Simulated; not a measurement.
Reaction (ligand exchange at the Si–N bond): `OCCN[SiH3]` + `OB(O)O` → `OB(O)O[SiH3]` + `NCCO`

Program: an electronic-structure code. Geometries: PBE0-D4/def2-TZVP. ΔE: electronic, gas phase. CCSD(T)/CBS is the MP2 limit (def2-TZVPP, def2-QZVPP) plus CCSD(T) − MP2 in def2-TZVPP, frozen cores. This one scheme is used for every species. Functionals use def2-TZVPP. Each species was taken in one conformer, which may not be the lowest.

**Question.** Is it downhill or uphill in electronic energy at CCSD(T)/CBS, and by how much? (Best estimate.)

**Answer.** Computed: Downhill: ΔE = -10.6 kcal/mol.

**Question.** What do these levels give: ωB97X-V, PBE0, HF/def2-TZVPP, HF/def2-QZVPP, MP2/def2-QZVPP, MP2/CBS(def2)? (Best estimate.)

**Answer.** Computed: ωB97X-V -10.3, PBE0 -9.2, HF/def2-TZVPP -13.3, HF/def2-QZVPP -13.6, MP2/def2-QZVPP -10.4, MP2/CBS(def2) -10.3 kcal/mol.

Largest T1 diagnostic among the species: 0.012.

In def2-TZVPP, CCSD(T) changes the Hartree–Fock value by +2.8 kcal/mol (the triples alone add +0.4 kcal/mol) and MP2 changes it by +3.1 kcal/mol.

Wall-clock times of runs on species here (7 to 14 atoms): PBE0-D4/def2-TZVPP single point (4 runs), 1.3 to 7.5 s each; PBE0-D4/def2-TZVP vibrational analysis (3 runs), 1.9 to 4.9 min each. They ran on 2 to 4 threads of AMD EPYC 7R13 or Arm Neoverse V1 (where recorded). Some hosts were shared with other jobs. The program was a development build.
